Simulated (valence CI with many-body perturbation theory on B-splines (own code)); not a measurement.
Level structure of Sg75+

Computed by configuration interaction combined with many-body perturbation theory (CI+MBPT): three valence electrons over a frozen Dirac-Fock core [Ar] 3d10, a basis of 11 s, 11 p, 10 d, 8 f, 5 g, 2 h functions for each j, with the one-electron correlation potential Σ1 (screened to all orders), the two-electron term Σ2, the three-electron term Σ3, Breit, model QED; selected single and double excitations, second order for the rest, scaled by the run's own slope (own B-spline code, finite nucleus).

The last digits are not significant, and no measured levels were compared; by estimate large intervals hold to a few tenths of a per cent, small ones and those within an open d or f shell to about a per cent.

Levels 91 to 135 of 177, with energies above the lowest level, (4s^2 4p1/2) J=1/2. "Leading %" is the weight of the configuration and term that name the level; weights of strongly mixed levels are sums over their largest components and can fall short, so below about 35 % the name and the second component can differ from the true leading terms, or belong to a minority configuration. In the jj column 3d3/2^4 stands for four electrons in 3d with j = 3/2. Lifetimes count E1, E2, E3, M1 and M2 decay at the calculated energies, and are blank where another channel may lead or the interval is too uncertain; long ones can be off by a factor of two.

```csv
No.,Configuration,Term,J,E (Ry),Leading %,Second component,Lifetime,Leading jj
91,4s4p4f,⁴D,7/2,169.69,25,25 % 4s4p4f ²G,126 fs,4s 4p3/2 4f7/2 (65 %)
92,4s4p4f,²F,5/2,170.14,41,32 % 4s4p4f ²D,411 fs,4s 4p3/2 4f7/2 (90 %)
93,4s4p4f,²D,3/2,170.83,79,12 % 4s4p4f ⁴D,649 fs,4s 4p3/2 4f7/2 (93 %)
94,4p4d²,²P°,1/2,171.35,49,36 % 4p4d² ⁴D°,60.0 fs,4p1/2 4d3/2^2 (99 %)
95,4s4p4f,²F,7/2,171.43,58,24 % 4s4p4f ²G,57.3 fs,4s 4p3/2 4f7/2 (92 %)
96,4s4p4f,²G,9/2,171.48,77,15 % 4s4p4f ⁴G,58.1 fs,4s 4p3/2 4f7/2 (98 %)
97,4p4d²,²D°,3/2,171.74,42,32 % 4p4d² ⁴F°,29.8 fs,4p1/2 4d3/2^2 (99 %)
98,4s4p4f,²D,5/2,171.87,72,9 % 4s4p4f ⁴D,53.3 fs,4s 4p3/2 4f7/2 (97 %)
99,4s4d²,⁴F,9/2,175.87,68,27 % 4s4d² ²G,248 fs,4s 4d5/2^2 (95 %)
100,4s4d²,²D,5/2,176.47,50,39 % 4s4d² ⁴P,249 fs,4s 4d5/2^2 (97 %)
101,4s4d²,²P,3/2,177.30,44,42 % 4s4d² ²D,238 fs,4s 4d5/2^2 (96 %)
102,4s4d²,²F,7/2,177.33,61,20 % 4s4d² ²G,207 fs,4s 4d5/2^2 (93 %)
103,4s4d²,²S,1/2,177.85,63,20 % 4s4d² ⁴P,256 fs,4s 4d5/2^2 (98 %)
104,4p4d²,⁴G°,7/2,179.09,44,13 % 4p4d² ²G°,386 fs,4p1/2 4d3/2 4d5/2 (87 %)
105,4p4d²,²H°,9/2,179.26,42,22 % 4p4d² ²G°,444 fs,4p1/2 4d3/2 4d5/2 (73 %)
106,4p4d²,²D°,5/2,179.32,22,19 % 4p4d² ⁴F°,329 fs,4p1/2 4d3/2 4d5/2 (90 %)
107,4p4d²,⁴D°,3/2,179.69,38,19 % 4p4d² ²D°,428 fs,4p1/2 4d3/2 4d5/2 (95 %)
108,4p4d²,⁴P°,1/2,179.92,50,28 % 4p4d² ⁴D°,525 fs,4p1/2 4d3/2 4d5/2 (100 %)
109,4p4d²,²F°,7/2,180.87,20,19 % 4p²4f ²G°,60.2 fs,4p1/2 4d3/2 4d5/2 (51 %)
110,4p²4f,²G°,7/2,181.00,45,36 % 4p²4f ⁴G°,86.4 fs,4p1/2 4p3/2 4f5/2 (83 %)
111,4p²4f,²F°,5/2,181.06,24,10 % 4p4d² ⁴D°,62.1 fs,4p1/2 4d3/2 4d5/2 (54 %)
112,4p²4f,⁴G°,5/2,181.19,43,21 % 4p²4f ²D°,72.3 fs,4p1/2 4p3/2 4f5/2 (90 %)
113,4p²4f,⁴F°,3/2,181.36,63,14 % 4p²4f ²D°,63.7 fs,4p1/2 4p3/2 4f5/2 (91 %)
114,4p²4f,²D°,3/2,181.79,33,12 % 4p²4f ⁴F°,63.6 fs,4p1/2 4p3/2 4f5/2 (60 %)
115,4p²4f,²H°,9/2,182.10,37,17 % 4p²4f ⁴G°,125 fs,4p1/2 4p3/2 4f5/2 (68 %)
116,4p²4f,²F°,5/2,182.19,28,9 % 4p4d² ⁴F°,60.1 fs,4p1/2 4p3/2 4f5/2 (53 %)
117,4p4d²,²P°,3/2,182.20,17,12 % 4p4d² ⁴S°,45.5 fs,4p1/2 4d3/2 4d5/2 (64 %)
118,4p²4f,²P°,1/2,182.42,63,34 % 4p²4f ⁴D°,98.4 fs,4p1/2 4p3/2 4f5/2 (96 %)
119,4p²4f,⁴D°,7/2,183.03,18,16 % 4p²4f ⁴G°,58.3 fs,4p1/2 4p3/2 4f5/2 (46 %)
120,4p³,²P°,3/2,183.49,41,23 % 4p³ ²D°,28.2 fs,4p3/2^3 (82 %)
121,4p²4f,⁴F°,9/2,184.31,51,33 % 4p²4f ⁴G°,76.7 fs,4p1/2 4p3/2 4f7/2 (99 %)
122,4p²4f,²D°,5/2,184.48,53,31 % 4p²4f ⁴D°,86.8 fs,4p1/2 4p3/2 4f7/2 (97 %)
123,4p²4f,⁴D°,7/2,184.59,36,30 % 4p²4f ²G°,74.1 fs,4p1/2 4p3/2 4f7/2 (79 %)
124,4p²4f,²H°,11/2,184.60,63,33 % 4p²4f ⁴G°,115 fs,4p1/2 4p3/2 4f7/2 (96 %)
125,4p²4f,²F°,7/2,184.62,62,12 % 4p²4f ²G°,104 fs,4p1/2 4p3/2 4f7/2 (94 %)
126,4p²4f,²G°,9/2,184.74,65,11 % 4p²4f ⁴G°,117 fs,4p1/2 4p3/2 4f7/2 (87 %)
127,4p²4f,²P°,3/2,185.47,52,35 % 4p²4f ²D°,111 fs,4p1/2 4p3/2 4f7/2 (93 %)
128,4p²4f,²F°,5/2,185.55,51,22 % 4p²4f ²D°,80.5 fs,4p1/2 4p3/2 4f7/2 (95 %)
129,4s4d4f,⁴H°,7/2,186.07,85,12 % 4s4d4f ²G°,61.5 fs,4s 4d3/2 4f5/2 (99 %)
130,4s²5s,²S,1/2,186.16,99,,12.0 fs,4s^2 5s (99 %)
131,4s4d4f,⁴F°,3/2,186.84,60,28 % 4s4d4f ²D°,49.5 fs,4s 4d3/2 4f5/2 (96 %)
132,4s4d4f,⁴H°,9/2,186.90,44,34 % 4s4d4f ²H°,48.4 fs,4s 4d3/2 4f5/2 (94 %)
133,4s4d4f,⁴F°,5/2,187.04,33,25 % 4s4d4f ²D°,52.4 fs,4s 4d3/2 4f5/2 (96 %)
134,4s4d4f,⁴G°,5/2,187.77,60,24 % 4s4d4f ²F°,45.6 fs,4s 4d3/2 4f5/2 (96 %)
135,4s4d4f,⁴G°,7/2,188.07,40,24 % 4s4d4f ²G°,46.4 fs,4s 4d3/2 4f5/2 (93 %)
```

Where two levels of one J and parity lie close, their mixing, g and order are uncertain.

Timing: the run behind this took 2.1 min on one thread of Intel Xeon Platinum 8259CL (Skylake/Cascade Lake). The host was shared with other jobs.
